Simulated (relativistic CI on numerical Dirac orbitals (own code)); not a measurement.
# Energy levels of Sg⁹⁵⁺

Calculated at this level of theory: Dirac-Coulomb-Breit CI, orbitals from a KLI potential per configuration, model QED (radiative potential, 1s self-energy scaled to tabulated hydrogen-like ionisation energies), unscaled Slater integrals (own radial code, finite nucleus).

Configurations in the expansion (outside the closed core [Ne]): 3s, 3p, 3d, 4s, 4p, 4d, 4f, 5s, 5p, 5d, 5f, 5g, 6s, 6p, 6d. Levels of other configurations are missing.

The lowest level is 3s 2S_1/2, with 100 % of that term; Hund's rules for 3s give 2S with J = 1/2, in agreement.

```tsv
No.	Configuration	Term	J	E (10³ cm⁻¹)	%	Next component (%)	Landé g
1	3s	2S	1/2	0	100		1.956
2	3p	2P°	1/2	2322	100		0.619
3	3p	2P°	3/2	20570	100		1.302
4	3d	2D	3/2	22918	100		0.768
5	3d	2D	5/2	26445	100		1.171
6	4s	2S	1/2	65785	100		1.977
7	4p	2P°	1/2	66721	100		0.641
8	4p	2P°	3/2	74166	100		1.316
9	4d	2D	3/2	75052	100		0.782
10	4d	2D	5/2	76577	100		1.184
11	4f	2F°	5/2	76988	100		0.841
12	4f	2F°	7/2	77662	100		1.127
13	5s	2S	1/2	94565	100		1.987
14	5p	2P°	1/2	95026	100		0.650
15	5p	2P°	3/2	98745	100		1.323
16	5d	2D	3/2	99177	100		0.788
17	5d	2D	5/2	99962	100		1.190
18	5f	2F°	5/2	100169	100		0.846
19	5f	2F°	7/2	100516	100		1.133
20	5g	2G	7/2	100543	100		0.879
21	5g	2G	9/2	100746	100		1.101
22	6s	2S	1/2	109609	100		1.992
23	6p	2P°	1/2	109868	100		0.655
24	6p	2P°	3/2	111981	100		1.326
25	6d	2D	3/2	112224	100		0.792
26	6d	2D	5/2	112678	100		1.193
```

Energies count from the lowest computed level; ° marks odd parity.

The mean weight of the leading LS term, summed over parents, in these 26 levels is 100 %, and that of the leading jj configuration (from the same eigenvectors) 100 %.

At this charge energies of transitions that change n are usually good to better than 1 %, and those within a shell (Δn = 0) to a few per cent.

Cost: the run behind this took 1.1 s (wall time) on one thread (processor not recorded).
